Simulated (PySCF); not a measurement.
## NMR parameters of n-GeGeGeGeH10

n-GeGeGeGeH10, Ge4H10.

Geometry:
```csv
atom,x (Å),y (Å),z (Å)
Ge1,2.982,0.288,0.688
Ge2,0.826,-0.782,0.405
Ge3,-0.836,0.791,-0.396
Ge4,-2.979,-0.302,-0.686
H5,2.867,1.433,1.711
H6,3.451,0.876,-0.657
H7,4.040,-0.715,1.185
H8,0.355,-1.372,1.750
H9,0.946,-1.946,-0.600
H10,-0.362,1.389,-1.737
H11,-0.970,1.950,0.614
H12,-3.474,-0.833,0.672
H13,-4.032,0.670,-1.251
H14,-2.831,-1.491,-1.654
```

GIAO calculations in PySCF 2.14 on the PBE0-D3(BJ)/def2-SVP structure: isolated species, non-relativistic, equivalent atoms averaged; basis pcSseg-1 (pcSseg-2 on Ge).

(1) Give the isotropic shieldings (ppm) with B3LYP, PBE, PBE0.

(2) And the chemical shifts, against references computed in the same way?

(3) Which part of the shielding of Ge2/Ge3 depends on the functional?

(4) What couplings does PBE/pcJ-1 (pcSseg-1 on Ge) (without the spin–dipole term) give?

Results:

(1) 
```json
{"atoms": "Ge2/Ge3", "environment": "germanium bonded to 2 Ge, 2 H", "B3LYP": "1606", "PBE": "1598", "PBE0": "1660"}
{"atoms": "Ge1/Ge4", "environment": "germanium bonded to Ge, 3 H", "B3LYP": "1606", "PBE": "1597", "PBE0": "1649"}
{"atoms": "H5/H6/H7/H12/H13/H14", "environment": "hydrogen on a germanium bonded to Ge", "B3LYP": "27.56", "PBE": "27.25", "PBE0": "27.40"}
{"atoms": "H8/H9/H10/H11", "environment": "hydrogen on a germanium bonded to 2 Ge", "B3LYP": "27.69", "PBE": "27.32", "PBE0": "27.54"}
{"atoms": "HOMO–LUMO gap (eV)", "environment": "–", "B3LYP": "6.57", "PBE": "5.27", "PBE0": "7.02"}
```

(2) 
```tsv
atoms	nucleus, reference	B3LYP	PBE	PBE0
H5/H6/H7/H12/H13/H14	1H, TMS	3.83	3.95	3.87
H8/H9/H10/H11	1H, TMS	3.69	3.87	3.72
```

(3) Diamagnetic: B3LYP 2758, PBE 2758, PBE0 2758 ppm; paramagnetic: B3LYP -1152, PBE -1160, PBE0 -1098 ppm. The diamagnetic part, set mainly by inner electrons, hardly moves; the paramagnetic part goes with low-lying magnetically allowed excitations and carries the spread.

(4) 2J(H5,H6) = 3.7, 2J(H8,H9) = 2.5, 3J(H8,H10) = 5.5, 3J(H5,H8) = 3.2 Hz (averaged over equivalent pairs; isotopes 1H).

Relativistic effects, spin–orbit coupling among them, are left out; they matter for Ge and for the light atoms bonded to it.

Wall times with 14 atoms in the input: PBE/pcJ-1 Ge:pcSseg-1 indirect spin-spin coupling, 2.2 min; B3LYP/pcSseg-1 Ge:pcSseg-2 NMR shielding, 3.2 min; PBE/pcSseg-1 Ge:pcSseg-2 NMR shielding, 3.6 min; PBE0/pcSseg-1 Ge:pcSseg-2 NMR shielding, 3.8 min. They ran on one thread of Intel Xeon at 2.5 GHz. Each time covers all that its run computed. The hosts were shared with other jobs.
